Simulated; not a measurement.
Series Nb(NEt)X3: PBE0-D4/def2-TZVP single points on relaxed structures, gas phase. Core potentials for Nb, no spin–orbit coupling. Binding counts from free atoms in the multiplicity of their measured ground term, without zero-point energy. Singlets are spin-restricted. The structures are stationary points that may keep the symmetry of their start. Remarks come from the PBE and PBE0 runs and from stability tests at other levels; not every state was tested. HOMO above LUMO (over both spins in singlets and doublets, within one spin in higher multiplets; at PBE or PBE0), or a gap under 0.15 eV within one spin, warns that the state may not be the lowest or that an electron is smeared out.

Problem. Estimate the order by binding per atom (eV), lowest first.
A. Nb(NEt)F3 (C2H5F3NNb) (singlet)
B. Nb(NEt)(OMe)3 (C5H14NNbO3) (singlet)
C. Nb(NEt)Cl3 (C2H5Cl3NNb) (singlet)

Solution. C (4.10), B (4.21), A (4.43).

In full:

```tsv
species	atoms	state	geometry	HOMO (eV)	LUMO (eV)	gap (eV)	vertical IE (eV)	binding per atom (eV)	lowest of the spins relaxed	point group (within 0.1 Å)	remarks
Nb(NEt)F3 (C2H5F3NNb)	12	singlet	PBE-D4/def2-SVP	-8.04	-1.59	6.45	9.99	4.43	singlet, of singlet/triplet	Cs	–
Nb(NEt)Cl3 (C2H5Cl3NNb)	12	singlet	B3LYP-D4/def2-SVP	-8.21	-2.69	5.52	9.83	4.10	singlet, of singlet/triplet	–	gap within one spin near zero at PBE or PBE0 (+1 doublet)
Nb(NEt)(OMe)3 (C5H14NNbO3)	24	singlet	r2SCAN-D4/def2-SVP	-7.02	0.01	7.03	8.63	4.21	singlet, of singlet/triplet	–	gap within one spin near zero at PBE or PBE0 (+1 doublet)
```

The gap (eV) runs from 5.52 (Nb(NEt)Cl3) to 7.03 (Nb(NEt)(OMe)3). The vertical IE (eV) runs from 8.63 (Nb(NEt)(OMe)3) to 9.99 (Nb(NEt)F3).

Cost: 13 of the runs behind this (inputs of 12 to 24 atoms) took 4 to 72 s of wall time each (median 9 s), on 2 to 4 threads of AMD EPYC 7R13 or Arm Neoverse V2, plus one NVIDIA H100 GPU for 5 of the runs. The hosts and some GPUs were shared, and the program was a development build.
